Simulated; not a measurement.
The numbers below are computed, except where a source is named.
Fm, 100 electrons, occupied as [Hg] 5f12 6p5 7s2 7p1 (not the ground configuration).

Level of theory: scalar-relativistic Kohn-Sham, BP86, spin-unpolarised, spherical densities, finite nucleus; Fermi nuclear charge, rms radius 5.89 fm (estimated from 0.836 A^(1/3) + 0.57 fm) (a radial shooting solver on a logarithmic mesh with Libxc functionals).

Energy parts (eV):
part                       energy
total                  -944097.40
kinetic                1153479.87
electron-nucleus      -2429319.21
Hartree                 346796.62
exchange-correlation    -15054.69

Orbitals (lengths in bohr, moments of r in powers of bohr):
| orbital | occ. | eigenvalue (eV) | <r^4> |
|---|---|---|---|
| 1s | 2 | -142579.1 | 1.239e-07 |
| 2s | 2 | -27556.43 | 0.00001623 |
| 2p | 6 | -22154.50 | 0.00001624 |
| 3s | 2 | -7141.773 | 0.0005707 |
| 3p | 6 | -5670.195 | 0.0007306 |
| 3d | 10 | -4552.803 | 0.0005717 |
| 4s | 2 | -1907.744 | 0.01106 |
| 4p | 6 | -1428.696 | 0.01609 |
| 4d | 10 | -1002.980 | 0.01976 |
| 4f | 14 | -572.4923 | 0.02007 |
| 5s | 2 | -441.8283 | 0.1799 |
| 5p | 6 | -288.2230 | 0.3066 |
| 5d | 10 | -142.6070 | 0.5921 |
| 6s | 2 | -65.8031 | 4.355 |
| 6p | 5 | -30.3618 | 12.09 |
| 5f | 12 | -10.9064 | 4.895 |
| 7s | 2 | -6.3855 | 287.4 |
| 7p | 1 | -2.0369 | 1604 |

The highest occupied level is 7p at -2.037 eV. The electron density at the nucleus is 1.369e+07 e/bohr^3 (large components only).

Cost: the calculation behind this needed 0.27 s on one thread of Arm Neoverse N1. The host was shared, so the time is rough.
